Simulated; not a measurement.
CAuClO, charge +1, doublet, geometry from GFN2-xTB (such geometries of metal compounds can be far from the true shape) (the multiplicity is a formal guess) (core potentials on Au); the program with HF/def2-SVP.

A correct input:

Input for the program:
Input:
```yaml
crystal:
  periodic: [false, false, false]
  atoms:
    - {symbol: Au, position_ang: [0.00239240, -0.01334767, 0.01704058]}
    - {symbol: Cl, position_ang: [-0.20516636, 1.64805585, -1.49815509]}
    - {symbol: O, position_ang: [0.27817419, -2.28166469, 2.03471600]}
    - {symbol: C, position_ang: [0.17890579, -1.45152763, 1.30745039]}
basis:
  gaussian:
    orbitals: def2-SVP
hamiltonian:
  xc: hf
total_charge: 1
magnetization: {spin_polarized: true, initial_magnetization: 1}
```

It converges to -706.51275 Eh.

Edit:
```diff
 crystal:
-  periodic: [false, false, false]
   atoms:
```

Problem. What happens when this is run?

Solution. periodic was left out. The program stops before any SCF cycle: `Error: YAML parse error: error: line 2 column 3: crystal: missing field 'lattice' (a structure is typed as 'lattice' and 'atoms', a molecule's as 'atoms' in Å alone, or read from a run's directory, 'checkpoint')`.

Edit:
```diff
 total_charge: 1
-magnetization: {spin_polarized: true, initial_magnetization: 1}
+magnetization: {spin_polarized: true, initial_magnetization: 2}
```

Problem. Predict the outcome of the edited job.

Solution. initial_magnetization was given the multiplicity, not the unpaired electrons. The program stops before any SCF cycle: `Error: a molecule whose nuclei and cores have a total charge of 50 cannot have a net charge of 1 together with 2 unpaired electrons`.

Edit:
Input:
```diff
   atoms:
-    - {symbol: Au, position_ang: [0.00239240, -0.01334767, 0.01704058]}
-    - {symbol: Cl, position_ang: [-0.20516636, 1.64805585, -1.49815509]}
-    - {symbol: O, position_ang: [0.27817419, -2.28166469, 2.03471600]}
-    - {symbol: C, position_ang: [0.17890579, -1.45152763, 1.30745039]}
+    - {symbol: Au, position_ang: [0.00452098, -0.02522344, 0.03220203]}
+    - {symbol: Cl, position_ang: [-0.38770823, 3.11437419, -2.83110281]}
+    - {symbol: O, position_ang: [0.52567303, -4.31172137, 3.84505598]}
+    - {symbol: C, position_ang: [0.33808295, -2.74298968, 2.47072316]}
 basis:
```

Problem. What does the program do after this edit?

Solution. Coordinates in bohr were typed under position_ang. The run ends without an error, but with the wrong result: -706.20156 Eh against -706.51275 Eh for the correct input (195.3 kcal/mol). Signs: <S^2> 2.75 in place of 0.76.

Edit:
```diff
-    - {symbol: Cl, position_ang: [-0.20516636, 1.64805585, -1.49815509]}
+    - {symbol: Cl, position_ang: [-0.05987523, 0.48507339, -0.43751812]}
```

Problem. What happens when this is run?

Solution. Two atoms were placed far too close. The run ends without an error, but with the wrong result: -677.07274 Eh against -706.51275 Eh for the correct input (29.44 Eh).
